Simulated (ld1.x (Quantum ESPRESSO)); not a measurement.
Before and after: TM potential for Cf (Z = 98)

```json
{
 "Element": "Cf",
 "Generator": "ld1.x (Quantum ESPRESSO) 7.5",
 "Type": "norm-conserving Troullier–Martins (Kleinman–Bylander form)",
 "Functional": "PW91",
 "Relativity": "scalar-relativistic",
 "Frozen core": "[Xe] 4f14 5d10",
 "Valence charge": "20",
 "Reference configuration": "5f9 6s2 6p6 6d0 7s0 7p0 (charge +3)",
 "Partial waves": "6s (bound): rc 2.05 bohr; 6p (bound): rc 2.00 bohr; 5f (bound): rc 1.25 bohr; 6d (bound, empty): rc 2.85 bohr",
 "Local potential": "the d channel",
 "Core correction": "none"
}
```

All-electron outer shells of the reference configuration (PW91, scalar-relativistic, ld1.x):

| shell | level (eV) | outermost node (bohr) | outermost maximum (bohr) |
| --- | --- | --- | --- |
| 5p | -292.33 | 0.37 | 0.63 |
| 5d | -156.36 | 0.39 | 0.71 |
| 6s | -84.89 | 0.69 | 1.18 |
| 6p | -51.50 | 0.79 | 1.42 |
| 5f | -32.93 | 0.38 | 0.86 |
| 7s | -24.13 | 1.52 | 2.79 |
| 6d | -23.48 | 0.94 | 1.99 |
| 7p | -17.09 | 1.89 | 3.50 |

Change: wave 6s (bound): rc 2.05 bohr becomes 6s (bound): rc 1.94 bohr.

Cutoffs: the cutoffs (Ry, on a coarse ladder) from which the occupation-weighted sum of valence levels, in a spherical-Bessel basis at the reference potential, stays within 10 and 1 mRy of its value at 400 Ry; they do not see the model core or the augmentation charge, which bear on the density cutoff. Errors are all-electron minus pseudo energies relative to the spin-unpolarised reference configuration.

Question: How do hardness, ghosts and transferability respond?

Answer: The potential gets neither clearly harder nor softer (160 Ry and 200 Ry → 160 Ry and 200 Ry); the f channel sets the loose cutoff, while the largest relative change is in s, which becomes harder; the errors of the 7 common tests hardly move; neither file shows a bound ghost at the reference potential, the only one tested.

```tsv
quantity	base	changed
cutoff, loose	160 Ry	160 Ry
cutoff, tight	200 Ry	200 Ry
loose cutoff by channel (10 mRy a level)	s 21 Ry, p 25 Ry, f 140 Ry	s 30 Ry, p 25 Ry, f 140 Ry
bound ghosts	none	none
error for 5f10 6s2 6p6 6d0 7s2 7p0, meV [ΔE -44.58 eV]	+1579	+1515
error for 5f10 6s2 6p6 6d0 7s1 7p0, meV [ΔE -37.95 eV]	+1041	+1002
error for 5f10 6s2 6p6 6d0 7s0 7p0, meV [ΔE -25.57 eV]	-82	-84
error for 5f8 6s2 6p6 6d0 7s0 7p0, meV [ΔE 40.90 eV]	+25	+22
error for 5f11 6s2 6p6 6d0 7s0 7p0, meV [ΔE -37.62 eV]	-209	-216
error for 5f10 6s2 6p6 6d1 7s0 7p0, meV [ΔE -35.00 eV]	-48	-50
error for 5f10 6s1 6p6 6d0 7s2 7p0, meV [ΔE 17.36 eV]	+3020	+2912
s: phases at 3.11 bohr within 0.05 rad from the reference energy up to (Ry; the scan ends near 5)	-2.8	-2.8
p: phases at 3.11 bohr within 0.05 rad from the reference energy up to (Ry; the scan ends near 5)	-1.4	-1.4
d: phases at 3.11 bohr within 0.05 rad from the reference energy up to (Ry; the scan ends near 5)	0.5	0.5
f: phases at 3.11 bohr within 0.05 rad from the reference energy up to (Ry; the scan ends near 5)	-0.6	-0.6
```

Base: These tests converged, but a pseudo level misses the all-electron one widely, so the file describes the atom poorly there or has found another state: 5f10 6s2 6p6 6d0 7s2 7p0: 5f by 1.3 eV (a node warning on the way); 5f8 6s2 6p6 6d0 7s0 7p0: empty 7s by 4.2 eV (a node warning on the way). Changed file: These tests converged, but a pseudo level misses the all-electron one widely, so the file describes the atom poorly there or has found another state: 5f10 6s2 6p6 6d0 7s2 7p0: 5f by 1.2 eV (a node warning on the way); 5f8 6s2 6p6 6d0 7s0 7p0: empty 7s by 4.3 eV (a node warning on the way).

Cost: of two timed runs behind this, the shorter took 4.4 s of wall time and the longer 7.5 s, on one thread (processor not recorded).
